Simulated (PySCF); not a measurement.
# Substituent effects on chemical shifts

Parent skeleton `[F:1][CH2:2][SiH2:3][NH:4][SiH2:5][F:6]`; one hydrogen on atom 5 is replaced by X. Hydrogens on one atom are averaged.

Non-relativistic Hamiltonian, a single conformation, gas phase. Geometry from GFN2-xTB; GIAO PBE0/pcSseg-1 shieldings; PySCF 2.14.

References, each an isolated molecule treated in the same way: 19F against CFCl3; 13C and 29Si and 1H vs TMS; NH3 for 15N.

Parent (X = H): F1 -306.5, C2 80.0, Si3 -39.7, N4 11.8, Si5 -10.4, F6 -195.7, H(C2) 5.07, H(Si3) 4.97, H(Si5) 5.26 ppm. Effects are Δδ = δ(X) − δ(H), positive for deshielding.

**Question.** Give Δδ (ppm) for X = vinyl, C2H5, CH2SiH3, CH3, cPr, N=CH2, NMe2, ethynyl, N(SiH3)2.

**Answer.** 
| X | SMILES | F1 | C2 | Si3 | N4 | Si5 | F6 | H(C2) | H(Si3) | H(Si5) |
| --- | --- | --- | --- | --- | --- | --- | --- | --- | --- | --- |
| vinyl | C=C[Si@H](F)N[SiH2]CF | -5.5 | -0.8 | -2.6 | +11.2 | -6.5 | +16.3 | -0.12 | -0.01 | +0.11 |
| C2H5 | CC[Si@H](F)N[SiH2]CF | -6.0 | -1.5 | -3.1 | -0.9 | +15.0 | +3.4 | -0.09 | -0.01 | +0.14 |
| CH2SiH3 | FC[SiH2]N[Si@@H](F)C[SiH3] | -4.8 | -0.5 | -2.1 | +10.5 | +10.1 | +26.9 | -0.11 | -0.05 | +0.07 |
| CH3 | C[Si@H](F)N[SiH2]CF | -3.2 | -2.4 | -2.9 | +8.7 | +11.6 | +16.6 | -0.10 | +0.06 | +0.08 |
| cPr | FC[SiH2]N[Si@@H](F)C1CC1 | -5.7 | -0.7 | -2.5 | +9.3 | +12.4 | +24.3 | -0.11 | -0.03 | -0.61 |
| N=CH2 | C=N[Si@H](F)N[SiH2]CF | +1.3 | -1.7 | +1.8 | +22.5 | -25.5 | +46.4 | +0.12 | +0.02 | -0.06 |
| NMe2 | CN(C)[Si@H](F)N[SiH2]CF | -4.5 | -0.6 | -3.0 | +17.4 | -22.7 | +41.1 | -0.11 | -0.10 | -0.39 |
| ethynyl | C#C[Si@@H](F)N[SiH2]CF | -3.1 | +0.1 | -3.1 | +9.2 | -27.0 | +31.7 | -0.13 | -0.06 | -0.06 |
| N(SiH3)2 | FC[SiH2]N[Si@H](F)N([SiH3])[SiH3] | -5.0 | -0.7 | -3.8 | +15.8 | -17.9 | +33.8 | -0.07 | +0.00 | -0.16 |

**Question.** Which position responds most, and to which substituents?

**Answer.** F6: from +3.4 ppm with C2H5 to +46.4 ppm with N=CH2.

Unscaled 19F shifts against computed CFCl3 carry errors that often reach 10 to 50 ppm. Experimental scales use liquid or dissolved standards, which lie at an offset from isolated NH3 (liquid NH3: subtract about 20 ppm).

Time and hardware: 10 timed runs behind this (PBE0/pcSseg-1 NMR shielding; inputs of 13 to 21 atoms) took 40 s to 1.8 min of wall time each (median 72 s), on one thread of Arm Neoverse N1. The hosts were shared with other jobs, which can slow a run.
